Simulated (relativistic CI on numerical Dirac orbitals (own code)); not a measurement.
# Cf⁶²⁺: computed level list

Method of calculation: Dirac-Coulomb-Breit CI, KLI orbitals optimised for each configuration, a model potential for QED, unscaled Slater integrals (own radial code, finite nucleus).

Configurations in the expansion (outside the closed core [Ar] 3d10): 4s²4p⁶, 4s²4p⁵4d, 4s²4p⁵4f, 4s4p⁶4d, 4s4p⁶4f, 4s²4p⁵5s, 4p⁶4d4f, 4p⁶4d², 4p⁵4d³, 4p⁵4d²4f, 4p⁵4d²5s, 4p⁶4f², 4p⁵4d4f², 4p⁵4f³, 4p⁵4f²5s. Double excitations out of closed p, d and f shells are left out; levels of such configurations are missing from the list, as are those of other unlisted configurations, and high levels can miss mixing partners.

| No. | Configuration | Term | J | E (10³ cm⁻¹) | % | Next component (%) | Lifetime (s) |
| --- | --- | --- | --- | --- | --- | --- | --- |
| 1 | 4s²4p⁶ | ¹S | 0 | 0.0 | 100 |  |  |
| 2 | 4s²4p⁵4d | ³P° | 0 | 1906.4 | 100 |  |  |
| 3 | 4s²4p⁵4d | ³P° | 1 | 1978.4 | 64 | 33 ³D° | 3.20e-11 |
| 4 | 4s²4p⁵4d | ³F° | 3 | 1997.8 | 55 | 38 ¹F° | 1.94e-02 |
| 5 | 4s²4p⁵4d | ³D° | 2 | 2016.6 | 53 | 19 ³F° | 1.70e-03 |
| 6 | 4s²4p⁵4d | ³F° | 4 | 2635.9 | 100 |  | 3.51e-07 |
| 7 | 4s²4p⁵4d | ¹D° | 2 | 2667.3 | 47 | 43 ³P° | 2.76e-07 |
| 8 | 4s²4p⁵4d | ³D° | 3 | 2731.5 | 70 | 28 ¹F° | 2.56e-07 |
| 9 | 4s²4p⁵4d | ¹P° | 1 | 2945.7 | 56 | 22 ³P° | 3.33e-13 |
| 10 | 4s²4p⁵4f | ³D | 1 | 4959.4 | 99 | 1 4s4p⁶4d ³D | 9.82e-13 |
| 11 | 4s²4p⁵4f | ³D | 2 | 5031.3 | 60 | 39 ³F | 8.81e-13 |
| 12 | 4s²4p⁵4f | ³G | 4 | 5031.6 | 55 | 41 ¹G | 8.05e-13 |
| 13 | 4s²4p⁵4f | ³F | 3 | 5072.6 | 52 | 23 ³G | 7.68e-13 |
| 14 | 4s²4p⁵4f | ³G | 5 | 5212.2 | 100 |  | 1.26e-12 |
| 15 | 4s²4p⁵4f | ¹F | 3 | 5249.3 | 45 | 41 ³D | 1.30e-12 |
| 16 | 4s²4p⁵4f | ³F | 4 | 5295.1 | 70 | 25 ¹G | 1.21e-12 |
| 17 | 4s²4p⁵4f | ¹D | 2 | 5303.3 | 64 | 19 ³D | 1.48e-12 |
| 18 | 4s²4p⁵4d | ³F° | 2 | 5424.5 | 74 | 21 ¹D° | 1.18e-09 |
| 19 | 4s²4p⁵4d | ³D° | 1 | 5658.6 | 45 | 42 ¹P° | 7.08e-14 |
| 20 | 4s²4p⁵4d | ³P° | 2 | 6117.1 | 46 | 37 ³D° | 1.13e-09 |
| 21 | 4s²4p⁵4d | ³F° | 3 | 6148.0 | 43 | 34 ¹F° | 9.72e-10 |
| 22 | 4s4p⁶4d | ³D | 1 | 6993.4 | 99 | 1 4s²4p⁵4f ³D | 7.34e-14 |
| 23 | 4s4p⁶4d | ³D | 2 | 7032.2 | 68 | 31 ¹D | 7.77e-14 |
| 24 | 4s4p⁶4d | ³D | 3 | 7653.6 | 98 | 1 4s²4p⁵4f ³F | 8.09e-14 |
| 25 | 4s4p⁶4d | ¹D | 2 | 7755.6 | 69 | 31 ³D | 7.97e-14 |
| 26 | 4s²4p⁵4f | ³G | 3 | 8476.2 | 73 | 19 ¹F | 7.97e-13 |
| 27 | 4s²4p⁵4f | ³F | 2 | 8559.0 | 44 | 35 ¹D | 7.16e-13 |
| 28 | 4s²4p⁵4f | ³D | 3 | 8702.7 | 52 | 30 ³F | 7.97e-13 |
| 29 | 4s²4p⁵4f | ³G | 4 | 8707.4 | 41 | 34 ¹G | 1.27e-12 |
| 30 | 4s4p⁶4f | ³F° | 2 | 10031.2 | 100 |  | 7.61e-14 |
| 31 | 4s4p⁶4f | ³F° | 3 | 10053.1 | 71 | 29 ¹F° | 7.34e-14 |
| 32 | 4s4p⁶4f | ³F° | 4 | 10236.9 | 100 |  | 7.57e-14 |
| 33 | 4s4p⁶4f | ¹F° | 3 | 10283.8 | 71 | 29 ³F° | 7.69e-14 |
| 34 | 4s²4p⁵5s | ³P° | 2 | 11630.2 | 100 |  | 3.26e-11 |
| 35 | 4s²4p⁵5s | ¹P° | 1 | 11655.3 | 66 | 34 ³P° | 4.30e-14 |
| 36 | 4p⁶4d² | ³F | 2 | 14033.0 | 70 | 25 ¹D |  |
| 37 | 4p⁶4d² | ³P | 0 | 14147.5 | 65 | 34 ¹S |  |
| 38 | 4p⁶4d² | ³F | 3 | 14698.8 | 100 |  |  |
| 39 | 4p⁶4d² | ³P | 2 | 14749.5 | 50 | 27 ¹D |  |
| 40 | 4p⁶4d² | ¹G | 4 | 14768.3 | 75 | 25 ³F |  |
| 41 | 4p⁶4d² | ³P | 1 | 14769.0 | 99 |  |  |
| 42 | 4s²4p⁵5s | ³P° | 0 | 15106.2 | 100 |  | 3.14e-11 |
| 43 | 4s²4p⁵5s | ³P° | 1 | 15118.0 | 66 | 34 ¹P° | 1.45e-13 |
| 44 | 4p⁶4d² | ³F | 4 | 15405.0 | 75 | 25 ¹G |  |
| 45 | 4p⁶4d² | ¹D | 2 | 15448.1 | 47 | 46 ³P |  |

Energies count from the lowest computed level; ° marks odd parity; lifetimes are radiative, by E1, M1, E2, M2, E3 decay to levels of this space only; some are left blank where a channel outside the calculation adds to the decay or the decay crosses a small, uncertain gap.

The mean weight of the leading LS term, summed over parents, in these 45 levels is 71 %, and that of the leading jj configuration (from the same eigenvectors) 99 %, so jj coupling describes them better and the LS labels are nominal.

At this charge energies of transitions that change n are usually good to better than 1 %, and those within a shell (Δn = 0) to a few per cent.

LS names give the leading component of a level, which can be under half, so a name can repeat, a term be missing and a line seem to break the LS rules.

Run time: the run behind this needed 2 s on one thread of Arm Neoverse N1. The host was shared with other jobs.
